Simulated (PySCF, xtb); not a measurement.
1-chloro-2-methylprop-1-ene (C4H7Cl), SMILES ClC=C(C)C.

Harmonic wavenumbers (cm⁻¹) from GFN2-xTB (xtb) at its own minimum, in rising order: 71, 136, 219, 231, 348, 426, 457, 775, 777, 894, 975, 987, 1071, 1077, 1186, 1285, 1396, 1406, 1468, 1472, 1480, 1481, 1707, 3004, 3008, 3017, 3023, 3054, 3064, 3081.

**Question.** What does PBE-D3(BJ)/def2-SVP in PySCF give at its own minimum? (The exact figures need the calculation; the answer reports its results.)

**Answer.** 128, 177, 231, 254, 346, 434, 467, 771, 777, 865, 930, 952, 1040, 1045, 1173, 1274, 1344, 1347, 1391, 1395, 1407, 1412, 1664, 2952, 2960, 3021, 3025, 3070, 3091, 3134. Paired by order, the mean absolute difference is 33 cm⁻¹ and the zero-point energies are 60.9 and 60.2 kcal/mol.
